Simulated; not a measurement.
Ds, configuration [Rn] 5f14 6d9 7s1 (a chosen configuration; the ground configuration is not known). Method: scalar-relativistic Kohn-Sham, revPBE, spin-polarised, spherical densities, finite nucleus; open shells are filled with parallel spins first (spin-orbit coupling, left out, can overturn this in heavy ions); Fermi nuclear charge, rms radius 6.05 fm (estimated from 0.836 A^(1/3) + 0.57 fm); computed with a radial shooting solver on a logarithmic mesh with Libxc functionals.

Normalised radial functions P(r) = r R(r), r in bohr:

| r | 7s up |
|---|---|
| 0.0007346 | 0.0397 |
| 0.001004 | 0.0460 |
| 0.001371 | 0.0524 |
| 0.001873 | 0.0580 |
| 0.002559 | 0.0619 |
| 0.003496 | 0.0623 |
| 0.004814 | 0.0567 |
| 0.006577 | 0.0425 |
| 0.008985 | 0.0175 |
| 0.01227 | -0.0178 |
| 0.01677 | -0.0573 |
| 0.02291 | -0.0857 |
| 0.0313 | -0.0797 |
| 0.0431 | -0.0196 |
| 0.05888 | 0.0730 |
| 0.08044 | 0.1232 |
| 0.1099 | 0.0456 |
| 0.1501 | -0.1176 |
| 0.2051 | -0.1491 |
| 0.2802 | 0.0655 |
| 0.3859 | 0.2314 |
| 0.5272 | 0.0057 |
| 0.7202 | -0.3210 |
| 0.9839 | -0.2264 |
| 1.344 | 0.2507 |
| 1.836 | 0.6461 |
| 2.509 | 0.6901 |
| 3.455 | 0.4625 |
| 4.72 | 0.2109 |
| 6.448 | 0.0638 |
| 8.809 | 0.0110 |

7s up: eigenvalue -8.353 eV, 6 radial nodes at r = 0.0106, 0.0462, 0.120, 0.260, 0.530, 1.16 bohr, <r> = 2.63 bohr, 90 % of the charge inside 3.88 bohr.

The run behind this took 0.52 s (wall time) on one thread (processor not recorded).
